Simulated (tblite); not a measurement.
Species: C5H8NS (doublet state).
Numbering: `[CH2:1][C:2](=[S:3])[NH:4][CH2:5][CH:6]=[CH2:7]` (hydrogens: H8, H9 on C1; H10 on N4; H11, H12 on C5; H13 on C6; H14, H15 on C7)

The geometry is computed with GFN2-xTB (gas phase). This method treats the open shell by occupation alone, without spin polarisation.

Task: List the bond lengths, angles and torsions at this level.

Result: 
```json
{"bond": "C1–C2", "length (Å)": "1.363", "order": "single"}
{"bond": "C2=S3", "length (Å)": "1.721", "order": "double"}
{"bond": "C2–N4", "length (Å)": "1.359", "order": "single"}
{"bond": "N4–C5", "length (Å)": "1.445", "order": "single"}
{"bond": "C5–C6", "length (Å)": "1.502", "order": "single"}
{"bond": "C6=C7", "length (Å)": "1.319", "order": "double"}
{"bond": "C1–H8", "length (Å)": "1.072", "order": "single"}
{"bond": "C1–H9", "length (Å)": "1.077", "order": "single"}
{"bond": "N4–H10", "length (Å)": "1.010", "order": "single"}
{"bond": "C5–H11, C5–H12", "length (Å)": "1.095", "order": "single"}
{"bond": "C6–H13", "length (Å)": "1.082", "order": "single"}
{"bond": "C7–H14", "length (Å)": "1.077", "order": "single"}
{"bond": "C7–H15", "length (Å)": "1.078", "order": "single"}
```

Bonds in one row agree within 0.01 Å and their mean is given. Orders are formal, as drawn. A selection of angles:
```json
{"angle": "C2–C1–H8", "degrees": "120.3"}
{"angle": "C2–C1–H9", "degrees": "121.6"}
{"angle": "H8–C1–H9", "degrees": "118.0"}
{"angle": "C1–C2–S3", "degrees": "119.0"}
{"angle": "C1–C2–N4", "degrees": "121.5"}
{"angle": "S3–C2–N4", "degrees": "119.5"}
{"angle": "C2–N4–C5", "degrees": "124.2"}
{"angle": "C2–N4–H10", "degrees": "116.1"}
{"angle": "C5–N4–H10", "degrees": "116.0"}
{"angle": "N4–C5–C6", "degrees": "112.1"}
{"angle": "N4–C5–H11", "degrees": "107.2"}
{"angle": "N4–C5–H12", "degrees": "108.6"}
{"angle": "C6–C5–H11", "degrees": "109.4"}
{"angle": "H11–C5–H12", "degrees": "109.1"}
{"angle": "C5–C6–C7", "degrees": "124.2"}
{"angle": "C5–C6–H13", "degrees": "114.8"}
{"angle": "C7–C6–H13", "degrees": "121.1"}
{"angle": "C6–C7–H14", "degrees": "122.0"}
{"angle": "C6–C7–H15", "degrees": "121.7"}
{"angle": "H14–C7–H15", "degrees": "116.3"}
```

Dihedral angles: C1–C2–N4–C5 168° (antiperiplanar); C2–N4–C5–C6 -88° (synclinal); N4–C5–C6–C7 -124° (anticlinal). The mirror-image conformer, all signs reversed, is as good.

C1 (carbon bonded to C and 2 H) is planar (angles 121.6°, 120.3° and 118.0°, sum 360.0°, 0.00 Å off the plane of its three neighbours). The 2 C–N bonds span 1.359 Å (C2–N4, drawn single) to 1.445 Å (N4–C5, drawn single), a spread of 0.086 Å. Of the pairs four or more bonds apart, S3···H11 is among the closest relative to their van der Waals radii: 2.52 Å, 84 % of the sum of Bondi's values. N4 (nitrogen bonded to 2 C and H) is almost planar (angles 124.2°, 116.1° and 116.0°, sum 356.2°, 0.14 Å off the plane of its three neighbours). C2 (carbon bonded to C, N and S) is planar (angles 121.5°, 119.5° and 119.0°, sum 360.0°, 0.01 Å off the plane of its three neighbours). The 3 C–C bonds span 1.319 Å (C6=C7, drawn double) to 1.502 Å (C5–C6, drawn single), a spread of 0.183 Å. C6 (carbon bonded to 2 C and H) is planar (angles 124.2°, 121.1° and 114.8°, sum 360.0°, 0.00 Å off the plane of its three neighbours).

Point group: C1 (no symmetry element, even within 0.4 Å). Its GFN2-xTB frequencies are all real (lowest 35 cm⁻¹). Torsions: H–C1–C2–S3 -2° and 178°, C1–C2–N4–C5 168°, C2–N4–C5–C6 -88°, N4–C5–C6–C7 -124°. 3 starts were optimised and ended at 0.00, 0.31 and 0.77 kcal/mol (GFN2-xTB); the lowest of these is shown.

Hardware: an Arm Neoverse N1 with one thread, no GPU (shared host). Cost: 1.9 s wall. This is the geometry optimisation.
